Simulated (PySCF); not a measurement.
CH3FOZn (SMILES C[O][Zn][F]), singlet, geometry from GFN2-xTB (such geometries of metal compounds can be far from the true shape).

Here is a job for PySCF.
```python
from pyscf import gto, scf, dft, solvent

mol = gto.Mole()
mol.atom = '''
    Zn   -0.478321    0.273589    0.069626
    F    -1.090672    0.381005    1.654661
    O     0.999043   -0.541931   -0.327150
    C     1.723892   -0.783496   -1.498569
    H     2.068143    0.138339   -1.975468
    H     2.598855   -1.357243   -1.174470
    H     1.162975   -1.381399   -2.222174
'''
mol.basis = '6-31g'
mol.charge = 0
mol.spin = 0
mol.verbose = 4
mol.build()

mf = dft.RKS(mol)
mf.xc = 'pbe0'
mf = mf.PCM()
mf.with_solvent.method = 'IEF-PCM'
mf.with_solvent.eps = 78.3553
mf.kernel()
mf.analyze()
```

**Question.** Estimate the dipole moment that PBE0/6-31G, IEF-PCM(water) (PySCF) returns for this input.

**Answer.** 5.96 D

**Question.** Estimate the total energy that PBE0/6-31G, IEF-PCM(water) returns for this input.

**Answer.** -1993.5700 Eh

**Question.** What is the computed nuclear repulsion energy (PBE0/6-31G, IEF-PCM(water))?

**Answer.** 260.0160 Eh

**Question.** Estimate the HOMO energy that PBE0/6-31G, IEF-PCM(water) returns for this input.

**Answer.** -6.71 eV
